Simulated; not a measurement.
Isoelectronic series with 37 electrons, each ion in its NIST ground configuration. Method: scalar-relativistic Kohn-Sham, r2SCAN, spin-polarised, spherical densities, finite nucleus; open shells are filled with parallel spins first (spin-orbit coupling, left out, can overturn this in heavy ions); meta-GGA in the generalised Kohn-Sham scheme; Fermi nuclear charge, rms radius of each element as measured or else 0.836 A^(1/3) + 0.57 fm; computed with a radial shooting solver on a logarithmic mesh with Libxc functionals. Total energies (hartree) and orbital eigenvalues (hartree) (* marks an orbital that is empty in some or all of the ions):

Rb: configuration [Kr] 5s1; E (hartree) -2981.68263; 5s up* -0.09170; 4p down -0.60607; 4p up -0.60786
Mo5+: configuration [Kr] 4d1; E (hartree) -4043.97615; 5s up* -1.68860; 4p down -3.70193; 4p up -3.74875
Ag10+: configuration [Kr] 4d1; E (hartree) -5286.77346; 5s up* -4.59297; 4p down -8.75772; 4p up -8.82602
Te15+: configuration [Kr] 4d1; E (hartree) -6713.66441; 5s up* -8.63667; 4p down -15.52446; 4p up -15.61087
La20+: configuration [Kr] 4d1; E (hartree) -8329.7213; 5s up* -13.80093; 4p down -23.97138; 4p up -24.07457
Sm25+: configuration [Kr] 4d1; E (hartree) -10141.0806; 5s up* -20.09506; 4p down -34.09984; 4p up -34.21917
Ho30+: configuration [Kr] 4d1; E (hartree) -12155.1237; 5s up* -27.54241; 4p down -45.92473; 4p up -46.05985
Hf35+: configuration [Kr] 4d1; E (hartree) -14380.5196; 5s up* -36.17657; 4p down -59.46907; 4p up -59.61984
Ir40+: configuration [Kr] 4d1; E (hartree) -16827.6680; 5s up* -46.04120; 4p down -74.76200; 4p up -74.92836
Pb45+: configuration [Kr] 4d1; E (hartree) -19508.7690; 5s up* -57.19036; 4p down -91.83798; 4p up -92.01994
Fr50+: configuration [Kr] 4d1; E (hartree) -22438.3073; 5s up* -69.69019; 4p down -110.7365; 4p up -110.9341

Cost: 11 timed runs behind this took 0.15 to 0.21 s of wall time each (median 0.18 s), on one thread (processor not recorded).
